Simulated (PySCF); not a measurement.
A series of related molecules

Theory: PySCF 2.14.0, GIAO PBE0/pcSseg-1 magnetisability, rotational g tensor and spin-rotation constants, non-relativistic, gas phase. Geometry: GFN2-xTB.

Each molecule in one low-energy conformer.

(1) How does the isotropic susceptibility change along this series?
- BP[SiH2]O[SiH3] (H on Si replaced by OSiH3)
- BP[SiH2]C(Cl)Cl (H on Si replaced by CHCl2)
- BP[SiH2]CC(F)(F)F (H on Si replaced by CH2CF3)
- BP[SiH2]C(F)(F)C(F)(F)F (H on Si replaced by C2F5)
- BP[SiH2]B(OC)OC (H on Si replaced by B(OMe)2)
- BP[SiH2]OCC (H on Si replaced by OC2H5)

## Answers

(1) 
```
               molecule  χ, cgs (10⁻⁶ cm³/mol)  magnetisability anisotropy (10⁻³⁰ J/T²)
        BP[SiH2]O[SiH3]                  -61.0                                      310
        BP[SiH2]C(Cl)Cl                  -89.2                                      291
      BP[SiH2]CC(F)(F)F                  -81.9                                      297
BP[SiH2]C(F)(F)C(F)(F)F                  -88.9                                      304
        BP[SiH2]B(OC)OC                  -86.7                                      301
            BP[SiH2]OCC                  -71.2                                      216
```
The isotropic susceptibility is lowest for BP[SiH2]C(Cl)Cl and highest for BP[SiH2]O[SiH3].

Timing: 6 timed runs behind this (inputs of 12 to 19 atoms) took 9 to 44 s of wall time each (median 27 s), on one thread of various AMD EPYC and Arm Neoverse processors. The hosts were shared with other jobs.
